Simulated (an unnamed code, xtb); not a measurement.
# Relative energy of two isomers of C5H6N2Se

Structure a: `[H]/N=C\c1[se]cnc1C`, a singlet. Structure b: `C[Se]c1ncccn1`, a singlet. Both are isolated molecules in the gas phase, relaxed with PBE0-D3(BJ)/def2-SVP; the shapes shown needn't be the lowest conformers.

a (Å):

```yaml
atoms:
  - { symbol: C, position_ang: [-0.3000, 1.3862, 3.5312] }
  - { symbol: C, position_ang: [-0.0111, 0.8000, 2.1841] }
  - { symbol: C, position_ang: [0.1680, 1.0138, -0.0251] }
  - { symbol: C, position_ang: [0.3440, -0.5170, 1.9517] }
  - { symbol: C, position_ang: [0.5013, -1.5639, 2.9519] }
  - { symbol: N, position_ang: [-0.0997, 1.6131, 1.0875] }
  - { symbol: N, position_ang: [0.8228, -2.7863, 2.8006] }
  - { symbol: Se, position_ang: [0.6058, -0.7924, 0.1218] }
  - { symbol: H, position_ang: [-0.5541, 2.4459, 3.4069] }
  - { symbol: H, position_ang: [-1.1450, 0.8812, 4.0232] }
  - { symbol: H, position_ang: [0.5690, 1.3133, 4.2026] }
  - { symbol: H, position_ang: [0.1464, 1.5090, -0.9997] }
  - { symbol: H, position_ang: [0.3087, -1.2257, 3.9842] }
  - { symbol: H, position_ang: [0.9809, -3.0040, 1.8088] }
```

b (Å):

```
atom    x (Å)    y (Å)    z (Å)
   C  -1.3902   2.1256   2.7787
   C  -0.2568  -0.1768   1.4549
   C   1.9926   0.0345   1.3792
   C   2.0987  -1.1856   0.7188
   C   0.8975  -1.8494   0.4652
   N   0.8213   0.5443   1.7496
   N  -0.2778  -1.3547   0.8279
  Se  -1.9640   0.4751   1.9459
   H  -2.3009   2.6329   3.1248
   H  -0.8602   2.7505   2.0499
   H  -0.7293   1.9095   3.6267
   H   2.8833   0.6265   1.6207
   H   3.0622  -1.5983   0.4175
   H   0.8852  -2.8171  -0.0504
```

Which of the two would you expect CCSD(T)/def2-SVP + ΔMP2/def2-TZVPP electronic energies to favour?

Structure b; the calculation gives E(b) − E(a) = −8.7 kcal/mol.

The same difference at several levels:

```
                             level              geometry  E(b) − E(a) (kcal/mol)  departure from the last row (kcal/mol)  job, with rough time for the two
              PBE0-D3(BJ)/def2-SVP  PBE0-D3(BJ)/def2-SVP                     −13.5                                    −4.8             optimisation, 1.9 min
                       HF/def2-SVP  PBE0-D3(BJ)/def2-SVP                     −21.1                                   −12.5           part of the CCSD(T) run
                      MP2/def2-SVP  PBE0-D3(BJ)/def2-SVP                      −9.8                                    −1.1           part of the CCSD(T) run
                  CCSD(T)/def2-SVP  PBE0-D3(BJ)/def2-SVP                      −9.9                                    −1.3                      single point
CCSD(T)/def2-SVP + ΔMP2/def2-TZVPP  PBE0-D3(BJ)/def2-SVP                      −8.7                                                     single point, 2.6 min
```

As drawn, b has 2 C–Se, 2 C∷N, 1 C∷C, 1 C–H in place of 1 N–H, 1 C=N, 2 C–C, 2 C∷Se (∷ is an aromatic bond). Structure a has a 5-membered ring (with an aromatic ring), b a 6-membered ring (with an aromatic ring).

None of the levels shown reverses the order. The largest departure from CCSD(T)/def2-SVP + ΔMP2/def2-TZVPP is that of HF/def2-SVP, 12.5 kcal/mol. Levels run at GFN2-xTB geometries aren't shown. The last row adds to CCSD(T) the change of the MP2 difference between the two basis sets, here +1.3 kcal/mol.

With thermal terms from frequencies at re-optimised GFN2-xTB minima (ideal gas, soft modes damped towards free rotors, one conformer each, 298.15 K, 1 atm): on the last row, ΔE + ΔZPE = −8.7, ΔH = −8.8, ΔG = −8.7 kcal/mol.

The correlated steps freeze 16 core orbitals; the filled d shell of Se is correlated, in a basis made for valence electrons. Run with the unnamed code, xtb 6.7.1; the last row on 4 threads of Arm Neoverse V1 on a shared host.

Wall-clock times with 14 atoms in the input: unnamed code (10 runs), 0.32 to 97 s each. They ran on 4 threads of Arm Neoverse V1. The machines were shared with other jobs. The unnamed code was a development build.
